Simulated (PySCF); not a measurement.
CH3NO4Sn, singlet, geometry from GFN2-xTB (such geometries of metal compounds can be far from the true shape) (all electrons, no relativity), with bond 9-6 at 1.8 times its length; CASCI(2,3)+NEVPT2/STO-3G run with PySCF.

Input for PySCF:
```python
from pyscf import gto, scf, mcscf, mrpt
import numpy

mol = gto.Mole()
mol.atom = '''
    O     3.64159518    0.52832974   -0.38458401
    C     2.51766888    0.27756606   -0.42642057
    N     1.37342733   -0.02867513   -0.56432638
    Sn   -0.48454775   -0.06611108    0.06057548
    O    -1.28138956    1.64062384   -0.02866584
    O    -0.54892460   -0.66928245    1.84598567
    O    -1.42500195   -1.23431665   -1.07374248
    H    -1.66474092    1.86578207   -0.87871142
    H    -0.88245304    0.55805119    3.01440705
    H    -1.18389018   -2.16030358   -1.00830955
'''
mol.basis = 'sto-3g'
mol.verbose = 4
mol.build()

mf = scf.RHF(mol)
mf.kernel()
mc = mcscf.CASCI(mf, 3, 2)
mc.fix_spin_(ss=0.0)
mc.kernel()
occ = numpy.linalg.eigvalsh(mc.fcisolver.make_rdm1(mc.ci, mc.ncas, mc.nelecas))[::-1]
ss = mc.fcisolver.spin_square(mc.ci, mc.ncas, mc.nelecas)[0]
print('natural occupations', occ.round(4), ' <S^2>', round(ss, 4))
e2 = mrpt.NEVPT(mc).kernel()
print('E(NEVPT2) = %.10f' % (mc.e_tot + e2))
```

**Question.** Predict the main parts of the log of this PySCF run.

**Answer.** 
```
PySCF version 2.14.0

[INPUT] verbose = 4
[INPUT] num. atoms = 10
[INPUT] num. electrons = 98
[INPUT] charge = 0
[INPUT] spin (= nelec alpha-beta = 2S) = 0
[INPUT] symmetry False subgroup None
[INPUT] Mole.unit = angstrom
[INPUT] Symbol           X                Y                Z      unit          X                Y                Z       unit  Magmom
[...]
nuclear repulsion = 743.44715009608
number of shells = 32
number of NR pGTOs = 180
number of NR cGTOs = 60
basis = sto-3g
ecp = {}

******** <class 'pyscf.scf.hf.RHF'> ********
method = RHF
initial guess = minao
damping factor = 0
level_shift factor = 0
DIIS = <class 'pyscf.scf.diis.CDIIS'>
diis_start_cycle = 1
diis_space = 8
diis_damp = 0
SCF conv_tol = 1e-09
SCF conv_tol_grad = None
SCF max_cycles = 50
direct_scf = True
direct_scf_tol = 1e-13
Set gradient conv threshold to 3.16228e-05
Initial guess from minao.
init E= -6335.51421305221
[...]
cycle= 1 E= -6350.90476268642  delta_E= -15.4  |g|= 0.989  |ddm|= 4.61
[...]
cycle= 2 E= -6351.21451579272  delta_E= -0.31  |g|= 0.651  |ddm|= 2.32
[...]
cycle= 3 E= -6351.36694558548  delta_E= -0.152  |g|= 0.117  |ddm|= 1.02
[...]
cycle= 4 E= -6351.37312285232  delta_E= -0.00618  |g|= 0.0402  |ddm|= 0.218
[...]
cycle= 5 E= -6351.37383308715  delta_E= -0.00071  |g|= 0.0107  |ddm|= 0.076
[...]
cycle= 6 E= -6351.37388767441  delta_E= -5.46e-05  |g|= 0.00441  |ddm|= 0.0223
[...]
cycle= 7 E= -6351.37389916876  delta_E= -1.15e-05  |g|= 0.00192  |ddm|= 0.00916
[...]
cycle= 8 E= -6351.37390274284  delta_E= -3.57e-06  |g|= 0.000778  |ddm|= 0.00585
[...]
cycle= 9 E= -6351.37390391378  delta_E= -1.17e-06  |g|= 0.000378  |ddm|= 0.00392
[...]
cycle= 10 E= -6351.37390424544  delta_E= -3.32e-07  |g|= 0.000129  |ddm|= 0.00241
[...]
cycle= 11 E= -6351.37390428286  delta_E= -3.74e-08  |g|= 2.62e-05  |ddm|= 0.000924
[...]
cycle= 12 E= -6351.37390428396  delta_E= -1.1e-09  |g|= 1.05e-05  |ddm|= 0.000129
[...]
cycle= 13 E= -6351.37390428418  delta_E= -2.13e-10  |g|= 4.5e-06  |ddm|= 5.18e-05
[...]
Extra cycle  E= -6351.37390428422  delta_E= -4.18e-11  |g|= 3e-06  |ddm|= 1.14e-05
converged SCF energy = -6351.37390428422

******** <class 'pyscf.mcscf.casci.CASCI'> ********
CAS (1e+1e, 3o), ncore = 48, nvir = 9
natorb = False
canonicalization = True
sorting_mo_energy = False
******** <class 'pyscf.fci.addons.SpinPenaltyFCISolver'> ********
max. cycles = 200
conv_tol = 1e-08
davidson only = True
linear dependence = 1e-12
level shift = 0.001
max iter space = 12
nroots = 1
pspace_size = 400
spin = None
Density matrix diagonal elements [1.99966847e+00 2.23510649e-05 3.09178901e-04]
CASCI converged
CASCI E = -6351.37405590740  E(CI) = -1.05502994446488  S^2 = 0.0000000
natural occupations [1.9997e+00 3.0000e-04 0.0000e+00]  <S^2> 0.0

******** <class 'pyscf.mrpt.nevpt2.NEVPT'> ********
NEVPT2 (1e+1e, 3o), ncore = 48, nvir = 9
root = 0
Natural occ [1.99966863e+00 3.20593627e-04 1.07759197e-05]
Natural orbital (expansion on meta-Lowdin AOs) in CAS space
               #1        #2        #3
0 O 1s           0.00000   0.00038   0.00003
0 O 2s          -0.00044  -0.01416  -0.00012
0 O 2px          0.09460  -0.00896   0.01832
0 O 2py         -0.48235   0.17537  -0.06294
0 O 2pz          0.36820   0.21088   0.00907
1 C 1s           0.00005  -0.00090  -0.00008
1 C 2s          -0.00180   0.06525   0.00792
1 C 2px         -0.01535   0.05243  -0.02525
1 C 2py          0.08946  -0.25179   0.08653
1 C 2pz         -0.06468  -0.30329  -0.00050
2 N 1s           0.00004   0.00307   0.00015
2 N 2s           0.01436  -0.25702  -0.01491
2 N 2px         -0.10944   0.13829   0.01920
2 N 2py          0.56273   0.11470  -0.00695
2 N 2pz         -0.42957   0.07664  -0.03426
3 Sn 1s         -0.00001   0.00058   0.00008
3 Sn 2s          0.00002  -0.00275  -0.00029
3 Sn 3s         -0.00005   0.00761   0.00075
3 Sn 4s          0.00020  -0.01352  -0.00291
3 Sn 5s         -0.00383   0.59058   0.06848
3 Sn 2px         0.00002  -0.00016  -0.00001
3 Sn 2py        -0.00002  -0.00020   0.00029
3 Sn 2pz         0.00001  -0.00006  -0.00015
3 Sn 3px         0.00002   0.00114   0.00002
3 Sn 3py        -0.00037   0.00079  -0.00090
3 Sn 3pz         0.00021   0.00009   0.00039
3 Sn 4px         0.00021  -0.00421  -0.00016
3 Sn 4py         0.00148  -0.00314   0.00459
3 Sn 4pz        -0.00067  -0.00056  -0.00275
3 Sn 5px        -0.00914   0.18358   0.00527
3 Sn 5py        -0.00390   0.17946  -0.23476
3 Sn 5pz         0.00523   0.04664   0.10092
3 Sn 3dxy        0.00114   0.00062  -0.00063
3 Sn 3dyz       -0.00010   0.00029  -0.00068
3 Sn 3dz^2       0.00107  -0.00000  -0.00052
3 Sn 3dxz       -0.00029   0.00044  -0.00006
3 Sn 3dx2-y2     0.00002  -0.00002  -0.00045
3 Sn 4dxy       -0.04284  -0.01863   0.02032
3 Sn 4dyz        0.00360  -0.00859   0.02161
3 Sn 4dz^2      -0.04043   0.00012   0.01788
3 Sn 4dxz        0.01131  -0.01319   0.00180
3 Sn 4dx2-y2    -0.00069   0.00079   0.01461
4 O 1s           0.00022   0.00332  -0.00083
4 O 2s           0.01119  -0.18563   0.04586
4 O 2px         -0.06852  -0.12635   0.05747
4 O 2py          0.20084   0.21664  -0.07449
4 O 2pz          0.08475   0.10170  -0.04142
5 O 1s          -0.00011   0.00212   0.00231
5 O 2s          -0.01506  -0.10262  -0.15929
5 O 2px          0.02321  -0.04570   0.12621
5 O 2py          0.13099  -0.16271  -0.53152
5 O 2pz         -0.12612   0.20638  -0.29988
6 O 1s          -0.00010   0.00152   0.00065
6 O 2s          -0.00235  -0.07825  -0.02930
6 O 2px          0.06615  -0.10833  -0.07156
6 O 2py          0.02094  -0.02999  -0.02111
6 O 2pz          0.04391  -0.07348  -0.11140
7 H 1s           0.01367   0.14485  -0.01833
8 H 1s           0.01012   0.01443   0.68451
9 H 1s          -0.00717   0.07341   0.00115
<CAS-nat-orb|mo-hf>  49     49       0.99999996
<CAS-nat-orb|mo-hf>  50     51       0.98137107
<CAS-nat-orb|mo-hf>  51     50       0.98137104
Sr    (-1)',   E = -0.00016777779514
Si    (+1)',   E = -0.00100245534070
Sijrs (0)  ,   E = -0.17587810159054
Sijr  (+1) ,   E = -0.07485891262125
Srsi  (-1) ,   E = -0.04653749033524
Srs   (-2) ,   E = -0.00889594583463
Sij   (+2) ,   E = -0.04371916563936
Sir   (0)' ,   E = -0.01586679398564
Nevpt2 Energy = -0.366926643142507
E(NEVPT2) = -6351.7409825505
```
